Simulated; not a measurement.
The multiplicity was assumed; other spin states weren't computed. def2 core potentials replace the inner electrons of I, Pt.

Species: C10H14I2O4Pt with the pieces (SMILES) CC(=O)C=C(C)[O-], II (charge 0, multiplicity 1).

Computed with r2SCAN-D4/def2-SVP. No frequencies were computed at this level.

Input:
```yaml
crystal:
  periodic: [false, false, false]
  atoms:
    - { symbol: Pt, position_ang: [0.00709, -0.004312, -0.493066] }
    - { symbol: C, position_ang: [3.505342, 2.467778, -0.181933] }
    - { symbol: C, position_ang: [2.63695, 1.239267, -0.29703] }
    - { symbol: O, position_ang: [1.404202, 1.451752, -0.492707] }
    - { symbol: C, position_ang: [3.261548, -0.003427, -0.173652] }
    - { symbol: C, position_ang: [2.635994, -1.247151, -0.279986] }
    - { symbol: C, position_ang: [3.504051, -2.47462, -0.151709] }
    - { symbol: O, position_ang: [1.402787, -1.461454, -0.470961] }
    - { symbol: H, position_ang: [2.91061, 3.354935, -0.381535] }
    - { symbol: H, position_ang: [4.333175, 2.413192, -0.884472] }
    - { symbol: H, position_ang: [3.913802, 2.529467, 0.825001] }
    - { symbol: H, position_ang: [4.325196, -0.002651, 0.004909] }
    - { symbol: H, position_ang: [4.317653, -2.438158, -0.872002] }
    - { symbol: H, position_ang: [3.93281, -2.513827, 0.847741] }
    - { symbol: H, position_ang: [2.90406, -3.364725, -0.319742] }
    - { symbol: C, position_ang: [-3.495175, 2.470696, -0.271653] }
    - { symbol: C, position_ang: [-2.625411, 1.241311, -0.364335] }
    - { symbol: O, position_ang: [-1.388461, 1.452596, -0.532724] }
    - { symbol: C, position_ang: [-3.25346, -0.000813, -0.253042] }
    - { symbol: C, position_ang: [-2.626961, -1.244975, -0.348137] }
    - { symbol: C, position_ang: [-3.499136, -2.471941, -0.245192] }
    - { symbol: O, position_ang: [-1.389932, -1.46022, -0.511261] }
    - { symbol: H, position_ang: [-2.897106, 3.356277, -0.468397] }
    - { symbol: H, position_ang: [-3.918484, 2.539794, 0.728696] }
    - { symbol: H, position_ang: [-4.312476, 2.411307, -0.986023] }
    - { symbol: H, position_ang: [-4.320625, 0.00083, -0.09726] }
    - { symbol: H, position_ang: [-3.965449, -2.506854, 0.737731] }
    - { symbol: H, position_ang: [-4.285129, -2.439021, -0.996397] }
    - { symbol: H, position_ang: [-2.892974, -3.362541, -0.387651] }
    - { symbol: I, position_ang: [-0.037389, 0.020072, 2.249378] }
    - { symbol: I, position_ang: [-0.087101, 0.047615, 5.067311] }
basis:
  gaussian: { orbitals: def2-svp }
hamiltonian:
  xc: r2scan
  dispersion: d4
relax:
  max_steps: 150
```

Output:

```
[...]
reference -38222.80949679 eV, -1404.6623406562 hartree; 87, 87 occupied and 263, 263 virtual orbitals, 3929 factors
relax step  20: F+E_penalty+E_count = -38223.15540884 eV  Δ(F+E_penalty+E_count) = -2.818e-3 eV  max|allowed force component| = 6.043e-2 eV/Å  Δτ_max = 0.0333 Å  (35 SCF iters, accepted)
these checks for a lower state are left out or cut short: starts, cluster_reference, orbital_swaps, neighbouring_geometries, increment
3929 factors; their error is unknown
mean field evaluation 160: about -38222.8640 eV, gradient 5.6e0 eV
mean field -38222.80902442 eV, -1404.6623232971 hartree, gradient 2.5e-5 eV, S^2 0.000000; 0 other end points of the search recorded, 0 dependent functions left out
reference -38222.80904483 eV, -1404.6623240470 hartree; 87, 87 occupied and 263, 263 virtual orbitals, 3929 factors
relax step  21: F+E_penalty+E_count = -38223.15550879 eV  Δ(F+E_penalty+E_count) = -9.995e-5 eV  max|allowed force component| = 1.782e-1 eV/Å  Δτ_max = 0.0832 Å  (34 SCF iters, accepted)
these checks for a lower state are left out or cut short: starts, cluster_reference, orbital_swaps, neighbouring_geometries, increment
3929 factors; their error is unknown
mean field -38222.81251290 eV, -1404.6624514963 hartree, gradient 2.3e-5 eV, S^2 0.000000; 0 other end points of the search recorded, 0 dependent functions left out
reference -38222.81253331 eV, -1404.6624522461 hartree; 87, 87 occupied and 263, 263 virtual orbitals, 3929 factors
relax step  22: F+E_penalty+E_count = -38223.15904547 eV  Δ(F+E_penalty+E_count) = -3.537e-3 eV  max|allowed force component| = 5.674e-2 eV/Å  Δτ_max = 0.0096 Å  (37 SCF iters, accepted)
these checks for a lower state are left out or cut short: starts, cluster_reference, orbital_swaps, neighbouring_geometries, increment
3929 factors; their error is unknown
mean field -38222.81353055 eV, -1404.6624888940 hartree, gradient 2.4e-5 eV, S^2 0.000000; 0 other end points of the search recorded, 0 dependent functions left out
reference -38222.81355094 eV, -1404.6624896436 hartree; 87, 87 occupied and 263, 263 virtual orbitals, 3929 factors
relax step  23: F+E_penalty+E_count = -38223.16021643 eV  Δ(F+E_penalty+E_count) = -1.171e-3 eV  max|allowed force component| = 1.771e-2 eV/Å  Δτ_max = 0.0207 Å  (35 SCF iters, accepted)
these checks for a lower state are left out or cut short: starts, cluster_reference, orbital_swaps, neighbouring_geometries, increment
3929 factors; their error is unknown
mean field -38222.81503950 eV, -1404.6625443471 hartree, gradient 2.2e-5 eV, S^2 0.000000; 0 other end points of the search recorded, 0 dependent functions left out
reference -38222.81505989 eV, -1404.6625450964 hartree; 87, 87 occupied and 263, 263 virtual orbitals, 3929 factors
relax step  24: F+E_penalty+E_count = -38223.16195531 eV  Δ(F+E_penalty+E_count) = -1.739e-3 eV  max|allowed force component| = 5.137e-2 eV/Å  Δτ_max = 0.0619 Å  (34 SCF iters, accepted)
these checks for a lower state are left out or cut short: starts, cluster_reference, orbital_swaps, neighbouring_geometries, increment
3929 factors; their error is unknown
mean field evaluation 192: about -38222.7944 eV, gradient 3.0e-3 eV
mean field -38222.79443167 eV, -1404.6617870232 hartree, gradient 1.4e-5 eV, S^2 0.000000; 0 other end points of the search recorded, 0 dependent functions left out
reference -38222.79445212 eV, -1404.6617877749 hartree; 87, 87 occupied and 263, 263 virtual orbitals, 3929 factors
relax step  25: F+E_penalty+E_count = -38223.14186581 eV  Δ(F+E_penalty+E_count) = +2.009e-2 eV  max|allowed force component| = 3.919e-1 eV/Å  Δτ_max = 0.1677 Å  (34 SCF iters, rejected (line search))
these checks for a lower state are left out or cut short: starts, cluster_reference, orbital_swaps, neighbouring_geometries, increment
3929 factors; their error is unknown
mean field -38222.81348121 eV, -1404.6624870808 hartree, gradient 2.5e-5 eV, S^2 0.000000; 0 other end points of the search recorded, 0 dependent functions left out
reference -38222.81350158 eV, -1404.6624878296 hartree; 87, 87 occupied and 263, 263 virtual orbitals, 3929 factors
relax step  26: F+E_penalty+E_count = -38223.16036305 eV  Δ(F+E_penalty+E_count) = +1.592e-3 eV  max|allowed force component| = 2.250e-1 eV/Å  Δτ_max = 0.0138 Å  (35 SCF iters, rejected (line search))
these checks for a lower state are left out or cut short: starts, cluster_reference, orbital_swaps, neighbouring_geometries, increment
3929 factors; their error is unknown
mean field -38222.81556881 eV, -1404.6625637989 hartree, gradient 2.4e-5 eV, S^2 0.000000; 0 other end points of the search recorded, 0 dependent functions left out
reference -38222.81558920 eV, -1404.6625645480 hartree; 87, 87 occupied and 263, 263 virtual orbitals, 3929 factors
relax step  27: F+E_penalty+E_count = -38223.16241590 eV  Δ(F+E_penalty+E_count) = -4.606e-4 eV  max|allowed force component| = 8.676e-3 eV/Å  Δτ_max = 0.0066 Å  (37 SCF iters, accepted)
these checks for a lower state are left out or cut short: starts, cluster_reference, orbital_swaps, neighbouring_geometries, increment
3929 factors; their error is unknown
mean field -38222.81641125 eV, -1404.6625947579 hartree, gradient 2.4e-5 eV, S^2 0.000000; 0 other end points of the search recorded, 0 dependent functions left out
reference -38222.81643162 eV, -1404.6625955067 hartree; 87, 87 occupied and 263, 263 virtual orbitals, 3929 factors
relax step  28: F+E_penalty+E_count = -38223.16308813 eV  Δ(F+E_penalty+E_count) = -6.722e-4 eV  max|allowed force component| = 2.845e-2 eV/Å  Δτ_max = 0.0265 Å  (35 SCF iters, accepted)
these checks for a lower state are left out or cut short: starts, cluster_reference, orbital_swaps, neighbouring_geometries, increment
3929 factors; their error is unknown
mean field -38222.81699138 eV, -1404.6626160775 hartree, gradient 2.3e-5 eV, S^2 0.000000; 0 other end points of the search recorded, 0 dependent functions left out
reference -38222.81701177 eV, -1404.6626168266 hartree; 87, 87 occupied and 263, 263 virtual orbitals, 3929 factors
relax step  29: F+E_penalty+E_count = -38223.16313428 eV  Δ(F+E_penalty+E_count) = -4.614e-5 eV  max|allowed force component| = 8.331e-2 eV/Å  Δτ_max = 0.0816 Å  (35 SCF iters, accepted)
these checks for a lower state are left out or cut short: starts, cluster_reference, orbital_swaps, neighbouring_geometries, increment
3929 factors; their error is unknown
mean field evaluation 224: about -38222.9902 eV, gradient 1.2e-2 eV
mean field -38222.81761149 eV, -1404.6626388660 hartree, gradient 2.5e-5 eV, S^2 0.000000; 0 other end points of the search recorded, 0 dependent functions left out
reference -38222.81763187 eV, -1404.6626396149 hartree; 87, 87 occupied and 263, 263 virtual orbitals, 3929 factors
relax step  30: F+E_penalty+E_count = -38223.16395604 eV  Δ(F+E_penalty+E_count) = -8.218e-4 eV  max|allowed force component| = 1.473e-2 eV/Å  Δτ_max = 0.0308 Å  (35 SCF iters, accepted)
these checks for a lower state are left out or cut short: starts, cluster_reference, orbital_swaps, neighbouring_geometries, increment
3929 factors; their error is unknown
mean field -38222.81781991 eV, -1404.6626465253 hartree, gradient 2.4e-5 eV, S^2 0.000000; 0 other end points of the search recorded, 0 dependent functions left out
reference -38222.81784029 eV, -1404.6626472743 hartree; 87, 87 occupied and 263, 263 virtual orbitals, 3929 factors
relax step  31: F+E_penalty+E_count = -38223.16408963 eV  Δ(F+E_penalty+E_count) = -1.336e-4 eV  max|allowed force component| = 1.366e-2 eV/Å  Δτ_max = 0.0120 Å  (36 SCF iters, accepted)
these checks for a lower state are left out or cut short: starts, cluster_reference, orbital_swaps, neighbouring_geometries, increment
3929 factors; their error is unknown
mean field -38222.81811809 eV, -1404.6626574832 hartree, gradient 2.4e-5 eV, S^2 0.000000; 0 other end points of the search recorded, 0 dependent functions left out
reference -38222.81813848 eV, -1404.6626582326 hartree; 87, 87 occupied and 263, 263 virtual orbitals, 3929 factors
relax step  32: F+E_penalty+E_count = -38223.16414034 eV  Δ(F+E_penalty+E_count) = -5.071e-5 eV  max|allowed force component| = 3.949e-2 eV/Å  Δτ_max = 0.0367 Å  (35 SCF iters, accepted)
these checks for a lower state are left out or cut short: starts, cluster_reference, orbital_swaps, neighbouring_geometries, increment
3929 factors; their error is unknown
mean field -38222.81813315 eV, -1404.6626580364 hartree, gradient 2.3e-5 eV, S^2 0.000000; 0 other end points of the search recorded, 0 dependent functions left out
reference -38222.81815354 eV, -1404.6626587858 hartree; 87, 87 occupied and 263, 263 virtual orbitals, 3929 factors
relax step  33: F+E_penalty+E_count = -38223.16418245 eV  Δ(F+E_penalty+E_count) = -4.211e-5 eV  max|allowed force component| = 1.920e-2 eV/Å  Δτ_max = 0.0032 Å  (37 SCF iters, accepted)
these checks for a lower state are left out or cut short: starts, cluster_reference, orbital_swaps, neighbouring_geometries, increment
3929 factors; their error is unknown
mean field evaluation 256: about -38222.8181 eV, gradient 2.5e-5 eV
mean field -38222.81809407 eV, -1404.6626566003 hartree, gradient 2.5e-5 eV, S^2 0.000000; 0 other end points of the search recorded, 0 dependent functions left out
reference -38222.81811446 eV, -1404.6626573496 hartree; 87, 87 occupied and 263, 263 virtual orbitals, 3929 factors
relax step  34: F+E_penalty+E_count = -38223.16422532 eV  Δ(F+E_penalty+E_count) = -4.287e-5 eV  max|allowed force component| = 1.850e-2 eV/Å  Δτ_max = 0.0064 Å  (36 SCF iters, accepted)
these checks for a lower state are left out or cut short: starts, cluster_reference, orbital_swaps, neighbouring_geometries, increment
3929 factors; their error is unknown
mean field -38222.81810779 eV, -1404.6626571047 hartree, gradient 2.5e-5 eV, S^2 0.000000; 0 other end points of the search recorded, 0 dependent functions left out
reference -38222.81812818 eV, -1404.6626578540 hartree; 87, 87 occupied and 263, 263 virtual orbitals, 3929 factors
relax step  35: F+E_penalty+E_count = -38223.16424019 eV  Δ(F+E_penalty+E_count) = -1.487e-5 eV  max|allowed force component| = 1.748e-3 eV/Å  Δτ_max = 0.0026 Å  (27 SCF iters, accepted)
3929 factors; their error is unknown
mean field evaluation 288: about -38222.8181 eV, gradient 7.4e-4 eV
mean field -38222.81810779 eV, -1404.6626571047 hartree, gradient 2.5e-5 eV, S^2 0.000000; 1 other end points of the search recorded, 0 dependent functions left out
reference -38222.81812818 eV, -1404.6626578540 hartree; 87, 87 occupied and 263, 263 virtual orbitals, 3929 factors
Total energy: -38223.16426058 eV, -1404.6753779852 hartree
Atom 0 at     0.005440    -0.002639    -0.414223 Å, force     0.000036     0.000145     0.000308 eV/Å
Atom 1 at     3.433930     2.509399    -0.216646 Å, force    -0.001299    -0.000530     0.001073 eV/Å
Atom 2 at     2.616275     1.253259    -0.290678 Å, force     0.001748     0.000399    -0.001053 eV/Å
Atom 3 at     1.359114     1.466531    -0.419931 Å, force    -0.000505    -0.000002    -0.000485 eV/Å
Atom 4 at     3.241893    -0.002978    -0.210527 Å, force    -0.000279     0.000269     0.001314 eV/Å
Atom 5 at     2.614941    -1.259532    -0.273425 Å, force     0.000140    -0.000123     0.001547 eV/Å
Atom 6 at     3.431102    -2.515386    -0.180898 Å, force    -0.000744    -0.000057    -0.000017 eV/Å
Atom 7 at     1.357566    -1.473170    -0.400063 Å, force     0.000481    -0.000206    -0.001233 eV/Å
Atom 8 at     3.164646     3.171747    -1.053100 Å, force     0.000089    -0.000341     0.000151 eV/Å
Atom 9 at     4.512036     2.308685    -0.229589 Å, force     0.000239     0.000010    -0.000011 eV/Å
Atom 10 at     3.174266     3.044244     0.711346 Å, force    -0.000038    -0.000112    -0.000202 eV/Å
Atom 11 at     4.326587    -0.002749    -0.095281 Å, force    -0.000068    -0.000095    -0.000893 eV/Å
Atom 12 at     4.509454    -2.316308    -0.198904 Å, force    -0.000045    -0.000093    -0.000094 eV/Å
Atom 13 at     3.172509    -3.034868     0.756108 Å, force    -0.000114     0.000355    -0.000469 eV/Å
Atom 14 at     3.159380    -3.190742    -1.006071 Å, force     0.000350     0.000409     0.000313 eV/Å
Atom 15 at    -3.424969     2.512305    -0.308287 Å, force     0.001254    -0.000456     0.000472 eV/Å
Atom 16 at    -2.606701     1.255466    -0.360455 Å, force    -0.001414     0.000513    -0.000300 eV/Å
Atom 17 at    -1.346332     1.467694    -0.455812 Å, force     0.000262    -0.000063    -0.001007 eV/Å
Atom 18 at    -3.235301    -0.000248    -0.297393 Å, force     0.000374     0.000071     0.001303 eV/Å
Atom 19 at    -2.607944    -1.257341    -0.343570 Å, force    -0.000877    -0.000058     0.001063 eV/Å
Atom 20 at    -3.427428    -2.512475    -0.273020 Å, force     0.000845     0.000151     0.000638 eV/Å
Atom 21 at    -1.347810    -1.472033    -0.436305 Å, force    -0.000126    -0.000336    -0.000823 eV/Å
Atom 22 at    -3.133833     3.173741    -1.138135 Å, force    -0.000158    -0.000300     0.000291 eV/Å
Atom 23 at    -3.188696     3.047749     0.625576 Å, force     0.000111    -0.000234    -0.000071 eV/Å
Atom 24 at    -4.502549     2.312443    -0.348741 Å, force    -0.000290    -0.000002    -0.000020 eV/Å
Atom 25 at    -4.322706     0.000864    -0.211400 Å, force     0.000097    -0.000040    -0.000932 eV/Å
Atom 26 at    -3.197172    -3.030299     0.672291 Å, force     0.000132     0.000338    -0.000782 eV/Å
Atom 27 at    -4.504634    -2.312642    -0.323216 Å, force     0.000301    -0.000182    -0.000016 eV/Å
Atom 28 at    -3.131864    -3.189604    -1.088460 Å, force    -0.000419     0.000545     0.000306 eV/Å
Atom 29 at    -0.032610     0.016010     2.493750 Å, force     0.000117    -0.000157    -0.000387 eV/Å
Atom 30 at    -0.068589     0.033075     5.314959 Å, force    -0.000199     0.000184     0.000016 eV/Å
Dipole moment:     0.013860    -0.006817    -1.073030 e Å
```

Cost: very roughly 30 core-minutes.
